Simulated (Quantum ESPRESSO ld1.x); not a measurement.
One sound ld1.x (Quantum ESPRESSO 7.5) input for neutral cerium gives E = -8563.3504 hartree in 38 iterations:

```
 &input
    zed=58.0,
    iswitch=1,
    rel=0,
    lsd=1,
    dft='PZ',
    config='[Xe] 4f1 5d1 6s2',
    prefix='ld1',
    max_out_wfc=37,
    file_charge='ld1.rho',
 /
```

Changed or added lines, one case at a time, and what came of them:

- config='[Xe] 4f1 5d1 6s2 6s2': refused. The program stops in occ_spin with "wrong occupations": a shell may stand twice only as spin up and down (lsd = 1) or as its two j (rel = 2, l > 0), within their capacities.
- lsd=2: refused. The program stops in ld1_readin with "lsd not correct": lsd takes 0 or 1.
- dft='B3LYP' (without lsd): silently wrong. The run ends normally but computes no exact exchange: ld1.x 7.5 accepts the name and uses a semilocal functional in its place (index line 7 12 9 7 0 0 0). The numbers are not those of the hybrid.
- tr2=1e-25: usable despite the warning. The threshold lies below the rounding noise, so the cycle runs to its limit and warns, but the energy differs from the sound run by less than 1e-5 hartree.
- config='[Cd] 4f1 5d1 6s2': refused. The program stops in el_config with "wrong core: Cd": the cores known are He, Ne, Ar, Kr, Xe, Hg and Rn.
- config='[Xe] 4f1 5d1 6s': refused. The program stops in el_config with "no occupancy field?": each term needs its occupation.
- config='[Xe] 4f1 5d1 6s2 7d-1': harmless. A negative occupation marks a state as unused; the result equals that of the sound run.
